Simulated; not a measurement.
Isolated molecules relaxed with PBE0-D4/def2-TZVP; ΔE leaves out vibrations. CCSD(T)/CBS is the MP2 limit (def2-TZVPP, def2-QZVPP) plus CCSD(T) − MP2 in def2-TZVPP, frozen cores. This one scheme is used for every species. Each species was taken in one conformer, which may not be the lowest.

`O[BH][AlH][F]` + CH₃NH₂ → `C[NH][AlH][F]` + `BO`  (cleavage of the Al–B bond)

`O[BH][AlH][F]`:

Z-matrix (Å, degrees):
```
B
Al 1 2.147
O 1 1.355 2 118.0
H 1 1.209 2 124.2 3 180.0
F 2 1.659 1 117.1 3 109.6
H 2 1.588 1 128.4 3 -71.9
H 3 0.963 1 113.9 2 -179.6
```

CH₃NH₂:

Z-matrix (Å, degrees):
```
C
N 1 1.453
H 1 1.092 2 109.4
H 1 1.100 2 115.4 3 -121.6
H 1 1.092 2 109.4 3 116.8
H 2 1.012 1 110.6 3 62.6
H 2 1.012 1 110.6 3 -179.3
```

`C[NH][AlH][F]`:

Z-matrix (Å, degrees):
```
C
N 1 1.448
H 1 1.096 2 112.3
H 1 1.093 2 110.0 3 119.1
H 1 1.096 2 112.3 3 -121.7
Al 2 1.758 1 127.2 3 -119.0
H 2 1.009 1 112.3 3 61.0
F 6 1.652 2 117.9 1 -180.0
H 6 1.571 2 122.1 1 0.0
```

`BO`:

Cartesian coordinates in Å:
```
B 0.290 0.303 0.031
O -0.773 -0.431 0.415
H 0.629 1.186 0.763
H 0.857 0.067 -1.002
H -1.004 -1.126 -0.206
```

| species | CCSD(T)/CBS(def2) energy (Eh) |
| --- | --- |
| `O[BH][AlH][F]` | -443.67395 |
| CH₃NH₂ | -95.75281 |
| `C[NH][AlH][F]` | -437.67416 |
| `BO` | -101.80414 |

Question: Work out ΔE.

Answer: ΔE = (-437.67416) + (-101.80414) − (-443.67395) − (-95.75281) = -0.05154 Eh = -32.3 kcal/mol.

Largest T1 diagnostic among the species: 0.014.

From PBE to PBE0 (25 % exact exchange), in def2-TZVPP and without D4, ΔE moves by −0.9 kcal/mol. Leaving LDA and LC-ωPBE aside and taking each functional with its dispersion term where it has one, the values, not all of them listed here, spread over 4.4 kcal/mol, from BHLYP-D4 to revPBE-D4. LDA lies −1.9 kcal/mol from PBE without D4.

Wall times of runs on species here (5 to 9 atoms): revPBE-D4/def2-TZVPP single point (4 runs), 0.55 to 2.2 s each; PBE0-D4/def2-TZVPP single point (4 runs), 0.65 to 3 s each; LC-wPBE/def2-TZVPP single point, 2.2 s; MP2/def2-QZVPP single point (3 runs), 4.9 to 21 s each; CCSD(T)/def2-TZVPP single point (4 runs), 2.5 to 84 s each; PBE0-D4/def2-TZVP vibrational analysis (4 runs), 13 s to 2.2 min each. They ran on 2 threads of Arm Neoverse V1 (where recorded). Some hosts were shared, and the program was a development build.
